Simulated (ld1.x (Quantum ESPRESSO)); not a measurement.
# Scattering properties, TM potential for Pu (Z = 94)

* Element: Pu
* Generator: ld1.x (Quantum ESPRESSO) 7.5
* Type: norm-conserving Troullier–Martins (Kleinman–Bylander form)
* Functional: PBE
* Relativity: scalar-relativistic
* Frozen core: [Xe] 4f14
* Valence charge: 26
* Reference configuration: 5d10 5f5 6s2 6p6 6d0 7s0 7p0 (charge +3)
* Partial waves: 6p (bound): rc 2.55 bohr; 5d (bound): rc 0.85 bohr; 5f (bound): rc 1.20 bohr; 6s (bound): rc 1.50 bohr
* Local potential: the s channel
* Core correction: none

The phase is arctan(r·u′/u) with u = r·R(r), unwrapped; energies in Ry, scanned from -12 to 5 Ry. A pole is an energy at which the radial function vanishes at the test radius. The pseudo phase is shifted by a multiple of π to meet the all-electron one at the reference energy, and phase errors are pseudo minus all-electron; the curves can meet again beyond the range given. Levels narrower than the energy grid can be missing from the lists of poles. n/a: not evaluated, since a narrow level or a reset projector energy made the automatic matching unsafe.

```tsv
channel	radius (bohr)	reference energy (Ry)	poles, all-electron	poles, pseudo	unbroken range about the reference energy with phases within 0.05 rad	phase error 1 Ry above the reference energy (rad)
s	2.75	-5.54	-5.44, 1.79	-5.44, 1.55	below -1.7	-0.000
p	2.75	-3.51	-3.15, 4.01	-3.15, 3.12	below -0.9	-0.003
d	2.75	-9.82	-0.44	-0.07	n/a	n/a
f	2.75	-2.08	-1.96, 3.11	-1.96, 3.29	below 0.2	+0.002
```

Phases in the d channel:

| E (Ry) | all-electron | pseudo |
| --- | --- | --- |
| -12.00 | 1.456 | 1.456 |
| -11.76 | 1.455 | 1.455 |
| -11.52 | 1.453 | 1.453 |
| -11.28 | 1.452 | 1.452 |
| -11.04 | 1.450 | 1.450 |
| -10.80 | 1.448 | 1.448 |
| -10.56 | 1.446 | 1.446 |
| -10.32 | 1.444 | 1.444 |
| -10.08 | 1.442 | 1.442 |
| -9.84 | 1.431 | 1.431 |
| -9.60 | -1.701 | -1.701 |
| -9.36 | -1.704 | -1.704 |
| -9.12 | -1.707 | -1.707 |
| -8.88 | -1.709 | -1.709 |
| -8.64 | -1.712 | -1.712 |
| -8.40 | -1.714 | -1.714 |
| -8.16 | -1.717 | -1.717 |
| -7.92 | -1.720 | -1.720 |
| -7.68 | -1.724 | -1.723 |
| -7.44 | -1.727 | -1.727 |
| -7.20 | -1.731 | -1.730 |
| -6.96 | -1.735 | -1.734 |
| -6.72 | -1.739 | -1.739 |
| -6.48 | -1.744 | -1.743 |
| -6.24 | -1.748 | -1.748 |
| -6.00 | -1.754 | -1.754 |
| -5.76 | -1.760 | -1.760 |
| -5.52 | -1.767 | -1.767 |
| -5.28 | -1.774 | -1.774 |
| -5.04 | -1.783 | -1.782 |
| -4.80 | -1.793 | -1.792 |
| -4.56 | -1.804 | -1.803 |
| -4.32 | -1.817 | -1.816 |
| -4.08 | -1.833 | -1.831 |
| -3.84 | -1.851 | -1.849 |
| -3.60 | -1.875 | -1.871 |
| -3.36 | -1.905 | -1.900 |
| -3.12 | -1.947 | -1.938 |
| -2.88 | -2.005 | -1.990 |
| -2.64 | -2.096 | -2.067 |
| -2.40 | -2.255 | -2.192 |
| -2.16 | -2.578 | -2.421 |
| -1.92 | -3.245 | -2.887 |
| -1.68 | -3.955 | -3.601 |
| -1.44 | -4.316 | -4.112 |
| -1.20 | -4.491 | -4.365 |
| -0.96 | -4.591 | -4.502 |
| -0.72 | -4.657 | -4.586 |
| -0.48 | -4.705 | -4.644 |
| -0.24 | -4.744 | -4.688 |
| 0.00 | -4.776 | -4.722 |
| 0.24 | -4.806 | -4.752 |
| 0.48 | -4.835 | -4.778 |
| 0.72 | -4.864 | -4.802 |
| 0.96 | -4.896 | -4.826 |
| 1.20 | -4.932 | -4.851 |
| 1.44 | -4.976 | -4.877 |
| 1.68 | -5.031 | -4.907 |
| 1.92 | -5.107 | -4.941 |
| 2.16 | -5.218 | -4.982 |
| 2.40 | -5.398 | -5.035 |
| 2.64 | -5.713 | -5.106 |
| 2.88 | -6.234 | -5.210 |
| 3.12 | -6.796 | -5.372 |
| 3.36 | -7.162 | -5.646 |
| 3.60 | -7.369 | -6.101 |
| 3.84 | -7.492 | -6.651 |
| 4.08 | -7.573 | -7.057 |
| 4.32 | -7.629 | -7.295 |
| 4.56 | -7.671 | -7.437 |
| 4.80 | -7.704 | -7.529 |

Run time: the run behind this took 5.8 s on one thread (processor not recorded).
